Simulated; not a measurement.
Results of a calculation; reference values are marked as such.
Correlation energies from several functionals, in hartree. Species: Sc3+ [Ar]; Cr+ [Ar] 3d5. Level of theory: non-relativistic Kohn-Sham, exchange-only B88, spin-polarised, spherical densities, point nucleus (a radial shooting solver on a logarithmic mesh with Libxc functionals). Every spin shell is full or empty, so the densities are truly spherical. Functionals are evaluated on that one density, not self-consistently.

| functional | Sc3+ | Cr+ |
|---|---|---|
| PW92 | -1.5504 | -1.9187 |
| PZ | -1.5474 | -1.9086 |
| Wigner | -0.95254 | -1.1090 |
| Chachiyo | -1.5246 | -1.8819 |
| PBEsol | -0.87369 | -1.1241 |
| P86 | -0.86015 | -1.1033 |
| PW91 | -0.82797 | -1.0644 |
| AM05 | -1.4123 | -1.7587 |
| OP (B88) | -0.78395 | -0.96725 |
| TPSS | -0.75759 | -0.97710 |
| revTPSS | -0.77284 | -0.99499 |
| SCAN | -0.73735 | -0.97817 |
| r2SCAN | -0.74485 | -0.98487 |

Time and hardware: of two timed runs behind this, the shorter took 0.19 s of wall time and the longer 0.22 s, on one thread (processor not recorded).
